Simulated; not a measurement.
Relaxation of CH$_{6}$OS$_{2}$Si (11 atoms, charge 0, multiplicity 1), to a largest force component of 0.02 eV/Å in at most 40 steps.

Theory: RKS PBE-D4/6-31G*.

```xyz
11
Properties=species:S:1:pos:R:3
C -1.269 0.022 1.567
S 0.267 -0.641 1.065
Si 0.600 0.260 -0.845
O -0.495 -0.234 -1.849
S 2.462 -0.515 -1.613
H -2.100 -0.187 0.840
H -1.571 -0.324 2.541
H -1.214 1.174 1.622
H 0.665 1.748 -0.673
H -0.468 -1.157 -2.133
H 3.190 -0.202 -0.501
```

**Question.** Where does it end, and by what steps?

**Answer.** The forces met the threshold. The force dipped under the threshold on the way, but the program's further checks kept it going. After 13 steps the energy has fallen by 0.508 eV; H9 moved furthest, 0.38 Å.

```
step  energy less start (eV)  largest force component (eV/Å)  accepted
   0                  0.0000                           2.884       yes
   1                 -0.3520                           1.861       yes
   2                 -0.4629                           0.503       yes
   3                 -0.4878                           0.235       yes
   4                 -0.4928                           0.301       yes
   5                 -0.5022                           0.115       yes
   6                 -0.5042                           0.048       yes
   7                 -0.5045                           0.155       yes
   8                 -0.5061                           0.120       yes
   9                 -0.5075                           0.014       yes
  10                 -0.5076                           0.035       yes
  11                 -0.5078                           0.025       yes
  12                 -0.5078                           0.037       yes
  13                 -0.5078                           0.012       yes
```

```xyz
11
Properties=species:S:1:pos:R:3
C -1.221 0.108 1.591
S 0.271 -0.814 1.012
Si 0.562 0.185 -0.864
O -0.493 -0.213 -2.100
S 2.561 -0.319 -1.507
H -2.101 -0.142 0.980
H -1.402 -0.206 2.629
H -1.047 1.195 1.569
H 0.304 1.645 -0.673
H -0.468 -1.156 -2.359
H 3.098 -0.339 -0.258
```

Time of the run: 38 s on 2 threads of Arm Neoverse N1, with other jobs on the host, peak memory 0.15 GiB.
